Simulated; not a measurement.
Reaction (redistribution): `[CH3][Mo]([OH])(=[S])=[S]` + `C=C(F)B[SiH3]` → `[CH3][Mo]([F])(=[S])=[S]` + `C=C(O)B[SiH3]`

Computed with an electronic-structure code on PBE0-D4/def2-TZVP structures; ΔE is electronic, products minus reactants. CCSD(T)/CBS is the MP2 limit (def2-TZVPP, def2-QZVPP) plus CCSD(T) − MP2 in def2-TZVPP, frozen cores. DFT in def2-TZVPP. B3LYP here is the variant with VWN-RPA as its local correlation; programs differ in this. def2 core potentials past Kr. For Mo outer-core shells are correlated without core-valence functions, which leaves a few kJ/mol of doubt a bond. Each species was taken in one conformer, which may not be the lowest.

`[CH3][Mo]([OH])(=[S])=[S]`:

Z-matrix (Å, degrees):
```
C
Mo 1 2.089
H 1 1.093 2 108.4
H 1 1.094 2 107.7 3 119.4
H 1 1.091 2 111.3 3 -120.5
O 2 1.856 1 108.3 3 -61.2
S 2 2.095 1 104.6 3 61.4
S 2 2.098 1 104.5 3 178.1
H 6 0.962 2 123.2 1 106.5
```

`C=C(F)B[SiH3]`:

Z-matrix (Å, degrees):
```
Si
B 1 2.014
H 1 1.488 2 113.1
H 1 1.491 2 109.8 3 -121.0
H 1 1.491 2 109.6 3 120.8
C 2 1.535 1 121.4 3 179.5
H 2 1.195 1 123.0 3 -0.6
F 6 1.354 2 118.1 1 -0.1
C 6 1.335 2 124.3 1 179.9
H 9 1.081 6 119.0 2 0.0
H 9 1.085 6 122.1 2 -180.0
```

`[CH3][Mo]([F])(=[S])=[S]`:

Cartesian coordinates in Å:
```
C -0.765 -0.675 0.442
Mo 0.735 0.535 -0.341
F 2.384 -0.051 0.220
S 0.438 0.422 -2.406
S 0.229 2.449 0.327
H -0.577 -1.693 0.087
H -0.682 -0.625 1.533
H -1.763 -0.361 0.138
```

`C=C(O)B[SiH3]`:

```xyz
12

C    -0.416    2.001   -1.095
C    -0.116    0.722   -0.801
O     0.181   -0.122   -1.829
B    -0.119    0.263    0.664
Si    0.307   -1.622    1.243
H    -0.654    2.687   -0.296
H    -0.428    2.369   -2.117
H     0.372   -0.994   -1.469
H    -0.391    1.079    1.494
H     0.628   -2.520    0.090
H    -0.850   -2.225    1.961
H     1.485   -1.639    2.155
```

| level | ΔE (kJ/mol) |
| --- | --- |
| r2SCAN-D4 | -36.3 |
| B3LYP | -32.4 |
| HF/def2-TZVPP | -21.0 |
| CCSD/def2-TZVPP | -28.4 |
| CCSD(T)/def2-TZVPP | -30.6 |
| HF/def2-QZVPP | -22.2 |
| HF/CBS(def2) | -22.3 |
| CCSD/CBS(def2) | -29.8 |

(1) What does CCSD(T)/CBS give? (An estimate is asked.)

Largest T1 diagnostic among the species: 0.025, so the coupled-cluster value is less sure than usual.

Answers

(1) The calculation gave: -32.1 kJ/mol. The listed levels differ from it by -4.2, -0.3, 11.1, 3.7, 1.5, 9.9, 9.8, 2.3 kJ/mol.

In def2-TZVPP, CCSD(T) changes the Hartree–Fock value by −9.6 kJ/mol (the triples alone add −2.2 kJ/mol) and MP2 changes it by −10.8 kJ/mol. From PBE to PBE0 (25 % exact exchange), in def2-TZVPP and without D4, ΔE moves by +3.8 kJ/mol.

CCSD(T)/CBS has its own doubt, a few kJ/mol and more with outer-core shells, so smaller differences from it don't rank the levels.

Wall times of runs on species here (8 to 12 atoms): PBE0-D4/def2-TZVPP single point (4 runs), 1 to 4.9 s each; r2SCAN-D4/def2-TZVPP single point (4 runs), 1.4 to 8.5 s each; MP2/def2-QZVPP single point (4 runs), 8.5 to 35 s each; PBE0-D4/def2-TZVP relaxation (4 runs), 10 to 91 s each; PBE0-D4/def2-TZVP vibrational analysis (3 runs), 52 s to 3.2 min each; CCSD(T)/def2-TZVPP single point (4 runs), 33 s to 6.5 min each. They ran on 4 threads of AMD EPYC 9R45 or Arm Neoverse V1 (where recorded). Some hosts were shared, so the times are rough. The program was a development build.
